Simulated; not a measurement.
`[SiH3]C1O[SiH2]O1` → `C1O[SiH2]O[SiH2]1`  (isomerisation)

Gas-phase electronic energies from the program, PBE0-D4/def2-TZVP geometries. CCSD(T)/CBS is the MP2 limit (def2-TZVPP, def2-QZVPP) plus CCSD(T) − MP2 in def2-TZVPP, frozen cores. Functionals use def2-TZVPP. B3LYP here is the variant with VWN-RPA as its local correlation; programs differ in this.

`[SiH3]C1O[SiH2]O1`:

Cartesian coordinates in Å:
```
Si 0.967 -0.588 -1.369
C 0.467 0.518 0.102
O 0.288 -0.255 1.309
Si -1.300 0.247 1.323
O -0.864 1.053 -0.067
H 2.296 -1.194 -1.097
H 1.036 0.236 -2.602
H -0.066 -1.644 -1.507
H 1.169 1.339 0.294
H -1.685 1.112 2.467
H -2.309 -0.825 1.148
```

`C1O[SiH2]O[SiH2]1`:

Z-matrix (Å, degrees):
```
Si
O 1 1.649
Si 1 2.775 2 70.0
O 1 1.650 2 102.9 3 -0.2
H 1 1.482 2 111.0 3 118.3
H 1 1.482 2 110.8 3 -118.7
C 2 1.432 1 117.7 3 -0.7
H 3 1.485 1 123.2 2 103.7
H 3 1.485 1 123.0 2 -102.8
H 7 1.095 2 108.9 1 -120.6
H 7 1.094 2 108.8 1 122.6
```

| level | ΔE (kJ/mol) | difference from CCSD(T)/CBS |
| --- | --- | --- |
| PBE-D4 | -224.8 | 19.4 |
| B3LYP-D4 | -240.1 | 4.1 |
| B2PLYP | -241.9 | 2.3 |
| B3LYP | -238.0 | 6.2 |
| MP2/def2-TZVPP | -245.3 | -1.1 |
| SCS-MP2/def2-TZVPP | -241.6 | 2.6 |
| CCSD/def2-TZVPP | -241.3 | 2.9 |
| CCSD(T)/def2-TZVPP | -238.3 | 5.9 |
| MP2/def2-QZVPP | -249.4 | -5.2 |
| MP2/CBS(def2) | -251.2 | -7.0 |
| CCSD(T)/CBS | -244.2 | 0 |

Largest T1 diagnostic among the species: 0.013.

From PBE to PBE0 (25 % exact exchange), in def2-TZVPP and without D4, ΔE moves by −10.6 kJ/mol. In def2-TZVPP, CCSD(T) changes the Hartree–Fock value by +11.7 kJ/mol (the triples alone add +3.0 kJ/mol) and MP2 changes it by +4.7 kJ/mol.

CCSD(T)/CBS has its own doubt, a few kJ/mol and more with outer-core shells, so smaller differences from it don't rank the levels.

Wall times of runs on species here (11 atoms): PBE-D4/def2-TZVPP single point (2 runs), 2.1 s each; PBE0-D4/def2-TZVPP single point (2 runs), 2.5 to 2.9 s each; B3LYP-D4/def2-TZVPP single point (2 runs), 4.1 to 4.6 s each; MP2/def2-QZVPP single point (2 runs), 19 to 25 s each; CCSD(T)/def2-TZVPP single point (2 runs), 96 s to 2.1 min each; PBE0-D4/def2-TZVP vibrational analysis, 2.5 min. They ran on 4 threads of Arm Neoverse V2 or Intel Xeon Platinum 8488C (where recorded). Some hosts were shared, and the program was a development build.
